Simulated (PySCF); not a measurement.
Members of one series of related molecules.

All values: PBE0/def2-SVPD (PySCF) at GFN2-xTB geometries, gas phase, one conformer each. Core orbitals are frozen in the response; Δα² is half the sum of the squared differences of the principal polarisabilities.

Question: Rank by dipole moment, highest first.
A. `[CH2:1]=[CH:2][C@@H:3]([F:4])[C@@H:5]1[O:6][C@@H:7]1[F:8]` with C1–C2–C3–F4 -5°, C2–C3–C5–O6 138°
B. `[CH3:1][C:2](=[O:3])[C@@H:4]([F:5])[C@@H:6]1[O:7][C@H:8]1[F:9]` with C1–C2–C4–F5 0°, C2–C4–C6–O7 127°
C. `[O:1]=[CH:2][C@@H:3]([F:4])[C@@H:5]1[O:6][C@H:7]1[F:8]` with O1–C2–C3–F4 -175°, C2–C3–C5–O6 125°
D. `[F:1][C@@H:2]([CH2:3][SiH3:4])[C@@H:5]1[O:6][C@@H:7]1[F:8]` with F1–C2–C3–Si4 -61°, F1–C2–C5–O6 168°

Answer: B (2.70 D), A (2.25 D), C (1.80 D), D (1.50 D).

Question: Rank by HOMO energy, lowest first.
A. `O=C[C@@H](F)[C@@H]1O[C@H]1F`
B. `F[C@@H](C[SiH3])[C@@H]1O[C@@H]1F`
C. `F[C@H](C=C)[C@H]1[C@@H](F)O1`

Answer: B (-8.72 eV), A (-8.40 eV), C (-8.03 eV).

Question: Rank by HOMO–LUMO gap, highest first.
A. `F[C@@H](CCl)[C@H]1O[C@@H]1F`
B. `F[C@@H](C[SiH3])[C@@H]1O[C@@H]1F`
C. `CC(=O)[C@@H](F)[C@@H]1O[C@H]1F`
D. `C=C[C@@H](F)[C@@H]1O[C@@H]1F`
E. `O=C[C@@H](F)[C@@H]1O[C@H]1F`

Answer: B (9.17 eV), A (8.82 eV), D (7.85 eV), C (6.69 eV), E (6.52 eV).

All values together:

```csv
SMILES,formula,μ (D),HOMO (eV),LUMO (eV),α (Å³),Δα (Å³),electrons,α per electron (Å³)
O=C[C@@H](F)[C@@H]1O[C@H]1F,C4H4F2O2,1.80,-8.40,-1.88,7.81,2.13,62,0.126
F[C@@H](C[SiH3])[C@@H]1O[C@@H]1F,C4H8F2OSi,1.50,-8.72,0.46,11.69,3.87,72,0.162
CC(=O)[C@@H](F)[C@@H]1O[C@H]1F,C5H6F2O2,2.70,-8.03,-1.34,9.56,2.73,70,0.137
C=C[C@@H](F)[C@@H]1O[C@@H]1F,C5H6F2O,2.25,-8.03,-0.19,9.36,3.78,62,0.151
F[C@@H](CCl)[C@H]1O[C@@H]1F,C4H5ClF2O,1.85,-8.80,0.03,9.61,3.00,72,0.133
```

Conformers: `[O:1]=[CH:2][C@@H:3]([F:4])[C@@H:5]1[O:6][C@H:7]1[F:8]` with O1–C2–C3–F4 -175°, C2–C3–C5–O6 125°; `[F:1][C@@H:2]([CH2:3][SiH3:4])[C@@H:5]1[O:6][C@@H:7]1[F:8]` with F1–C2–C3–Si4 -61°, F1–C2–C5–O6 168°; `[CH3:1][C:2](=[O:3])[C@@H:4]([F:5])[C@@H:6]1[O:7][C@H:8]1[F:9]` with C1–C2–C4–F5 0°, C2–C4–C6–O7 127°; `[CH2:1]=[CH:2][C@@H:3]([F:4])[C@@H:5]1[O:6][C@@H:7]1[F:8]` with C1–C2–C3–F4 -5°, C2–C3–C5–O6 138°; `[F:1][C@@H:2]([CH2:3][Cl:4])[C@H:5]1[O:6][C@@H:7]1[F:8]` with F1–C2–C3–Cl4 -170°, F1–C2–C5–O6 -60°.

Time and hardware: 5 timed runs behind this (TDDFT PBE0/def2-SVPD; inputs of 12 to 16 atoms) needed 44 s to 1.7 min of wall time each (median 70 s), on one thread of Arm Neoverse N1 or Arm Neoverse V2. The hosts were shared with other jobs.
